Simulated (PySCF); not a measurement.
# Heavy-atom effects in `CC[Te][Te]CC`, C4H10Te2

Bonds (- single, = double, # triple, : aromatic): C1-C2, C2-Te3, Te3-Te4, Te4-C5, C5-C6. C1 carries H7, H8, H9; C2 carries H10, H11; C5 carries H12, H13; C6 carries H14, H15, H16.

[PySCF 2.14.0: GIAO shieldings; PBE/pcSseg-1 (x2c-TZVPall-2c with s functions decontracted on Te), isolated molecule, Gaussian nuclear model, PBE0-D3(BJ)/def2-SVP geometry]

Equivalent atoms are averaged.

Isotropic shieldings, SFX2C-1e:
| atoms | σ (ppm) |
| --- | --- |
| Te3/Te4 | 2296 |
| C1/C6 | 161.5 |
| C2/C5 | 152.2 |
| H7/H8/H9/H14/H15/H16 | 29.71 |
| H10/H11/H12/H13 | 29.08 |

Q: Give the shieldings of the two-component calculation and the changes.

A: 
| atoms | place against the nearest atom past Zn | spin change | σ, full (ppm) |
| --- | --- | --- | --- |
| Te3/Te4 | itself | +1264 | 3560 |
| C1/C6 | 2 bonds away | -3.0 | 158.5 |
| C2/C5 | bonded | +30.4 | 182.6 |
| H7/H8/H9/H14/H15/H16 | 3 bonds away | -0.21 | 29.49 |
| H10/H11/H12/H13 | 2 bonds away | -0.80 | 28.28 |

Spin change: spin–orbit X2C less spin-free X2C; at a heavy nucleus it also holds the spin-dependent field terms, which shield all compounds of the element alike (a few ppm at F already). Among H and C the largest spin change is at C2/C5 (bonded): shielded by 30.4 ppm, so its chemical shift falls against a spin-free estimate.

Q: How much does spin–orbit coupling lower the total energy, and what happens to the HOMO–LUMO gap?

A: With screened-nuclear spin–orbit coupling the energy falls by 58.7 eV, nearly all of it in the cores of the heavy atoms; the gap goes from 2.91 to 2.88 eV.

Cost: of two timed runs behind this (inputs of 16 atoms), the shorter took 58 s of wall time and the longer 3.4 min, on one thread of Arm Neoverse V2. The hosts were shared, so the times are rough.
